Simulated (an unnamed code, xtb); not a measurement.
## Relative energy of two structures of CBr3Cl

Structure I: a singlet given by its coordinates. Structure II: a singlet given by its coordinates. Both are isolated molecules in the gas phase, relaxed with BLYP-D3(BJ)/def2-SVP.

I (Å):

```xyz
5

C     0.1368   -0.4681    1.0726
Br   -0.5790    0.0672   -2.7552
Br   -0.6167    0.9817    2.0271
Br    1.9885   -0.7898    1.2922
Cl   -0.6338   -1.0322   -0.2993
```

Close contacts (Å): C1–Br3 1.89, C1–Br4 1.89, C1–Cl5 1.67, Br2–Cl5 2.69.

II (Å):

```yaml
atoms:
  - { symbol: C, position_ang: [0.5624, 0.3171, -0.9186] }
  - { symbol: Br, position_ang: [0.0638, 2.1508, -0.9859] }
  - { symbol: Br, position_ang: [-2.3998, -2.2298, 1.0701] }
  - { symbol: Br, position_ang: [-0.7583, -1.0037, -0.7043] }
  - { symbol: Cl, position_ang: [2.1835, -0.0001, -0.4134] }
```

Close contacts (Å): C1–Br2 1.90, C1–Br4 1.88, C1–Cl5 1.73, Br3–Br4 2.71.

Problem. Estimate E(II) − E(I) at the level CCSD(T)/def2-SVP + ΔMP2/def2-TZVPP.

Solution. Not settled: CCSD(T)/def2-SVP + ΔMP2/def2-TZVPP gives E(II) − E(I) = −2.1 kcal/mol, but this leans on the basis-set step: CCSD(T) alone gives −0.8 kcal/mol.

The same difference at several levels:

```tsv
level	geometry	E(II) − E(I) (kcal/mol)	departure from the last row (kcal/mol)	job, with rough time for the two
GFN2-xTB	GFN2-xTB	+0.6	+2.7	optimisation
HF/STO-3G	GFN2-xTB	−16.1	−14.0	single point, 2 s
r2SCAN-D4/def2-SVP	GFN2-xTB	−4.7	−2.6	single point, 6.2 s
BLYP-D3(BJ)/def2-SVP	BLYP-D3(BJ)/def2-SVP	−4.4	−2.3	optimisation, 35 s
HF/def2-SVP	BLYP-D3(BJ)/def2-SVP	−6.6	−4.5	part of the CCSD(T) run
MP2/def2-SVP	BLYP-D3(BJ)/def2-SVP	+1.3	+3.4	part of the CCSD(T) run
CCSD(T)/def2-SVP	BLYP-D3(BJ)/def2-SVP	−0.8	+1.3	single point
CCSD(T)/def2-SVP + ΔMP2/def2-TZVPP	BLYP-D3(BJ)/def2-SVP	−2.1		single point, 2.6 min
```

GFN2-xTB, MP2/def2-SVP put the two in the other order. The largest departure from CCSD(T)/def2-SVP + ΔMP2/def2-TZVPP is that of HF/STO-3G, 14.0 kcal/mol. The last row adds to CCSD(T) the change of the MP2 difference between the two basis sets, here −1.3 kcal/mol.

With harmonic frequencies from BLYP-D3(BJ)/def2-SVP (ideal gas, rigid rotor, one conformer each, 298.15 K, 1 atm): on the last row, ΔE + ΔZPE = −2.3 kcal/mol. A mode under 50 cm⁻¹ makes harmonic enthalpies and free energies unreliable, so none is given.

The T1 diagnostic of structures I and II is large, so the coupled-cluster value is less sure. The correlated steps freeze 33 core orbitals; the filled d shell of Br is correlated, in a basis made for valence electrons. Codes used: unnamed code, xtb 6.7.1; the last row on 2 threads of Arm Neoverse V2 on a shared host.
